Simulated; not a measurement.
Reactions of C$_{3}$H$_{8}$AlCl$_{2}$N (`CC[N](C)[Al]([Cl])[Cl]`).

Program: an electronic-structure code. Geometries: PBE0-D4/def2-TZVP. ΔE: electronic, gas phase. CCSD(T)/CBS adds triple-zeta CCSD(T) − MP2 to the extrapolated MP2 energy (def2 sets, frozen cores). This one scheme is used for every species, atoms too. DFT in def2-TZVPP. Open shells (•) are unrestricted, without spin–orbit coupling. Spin–orbit coupling would lower the free atoms: a little for Al, C, Cl. Elements past krypton have def2 core potentials. For I, Se outer-core shells are correlated without core-valence functions, so the limit isn't a true one: a few kJ/mol of doubt a bond, and 10 to 20 or more in all where bonds break to atoms. Scalar relativity is left out up to krypton. Each species was taken in one conformer, which may not be the lowest.

| reaction | PBE-D4 (kcal/mol) | PBE0-D4 (kcal/mol) | CCSD(T)/CBS(def2) (kcal/mol) |
| --- | --- | --- | --- |
| `CC[N](C)[Al]([Cl])[Cl]` → Al• + 3 C• + 2 Cl• + 8 H• + N• | 1377.4 | 1360.3 | 1355.6 |
| `CC[N](C)[Al]([Cl])[Cl]` → `C[NH][Al]([Cl])[Cl]` + ethylene | 22.6 | 24.4 | 20.1 |
| `CC[N](C)[Al]([Cl])[Cl]` + ethanol → `CC[O][Al]([Cl])[Cl]` + ethylmethylamine | -8.9 | -9.4 | -9.8 |
| `CC[N](C)[Al]([Cl])[Cl]` + propene → `C=C[CH2][Al]([Cl])[Cl]` + ethylmethylamine | 18.1 | 18.3 | 21.2 |
| `CC[N](C)[Al]([Cl])[Cl]` + SiH₄ → `[SiH3][Al]([Cl])[Cl]` + ethylmethylamine | 15.1 | 15.8 | 19.6 |
| `CC[N](C)[Al]([Cl])[Cl]` + silanol → `[SiH3][O][Al]([Cl])[Cl]` + ethylmethylamine | -13.3 | -14.7 | -15.4 |
| `CC[N](C)[Al]([Cl])[Cl]` + HI → `[Cl][Al]([Cl])[I]` + ethylmethylamine | -12.8 | -14.0 | -13.2 |
| `CC[N](C)[Al]([Cl])[Cl]` + `CCCO` → `CCCOCC` + `C[NH][Al]([Cl])[Cl]` | 2.0 | 1.9 | 2.1 |
| `CC[N](C)[Al]([Cl])[Cl]` + H₂Se → `[Cl][Al]([Cl])[SeH]` + ethylmethylamine | -7.4 | -8.0 | -6.8 |
| `CC[N](C)[Al]([Cl])[Cl]` + `B[SiH2]O` → `B[SiH2]OCC` + `C[NH][Al]([Cl])[Cl]` | 4.2 | 4.1 | 4.5 |

Largest T1 diagnostic: 0.018, for Al•.

Wall times of runs on species here (2 to 18 atoms): PBE-D4/def2-TZVPP single point (20 runs), 0.4 to 15 s each on 2 to 4 threads, plus one NVIDIA H100 GPU for 2 of the runs; PBE0-D4/def2-TZVP vibrational analysis (18 runs), 3.6 s to 5 min each on 2 to 4 threads, plus one NVIDIA H100 GPU for one of the runs. They ran on various AMD EPYC, Arm Neoverse and Intel Xeon processors (where recorded). Some hosts and some GPUs were shared with other jobs. The program was a development build.
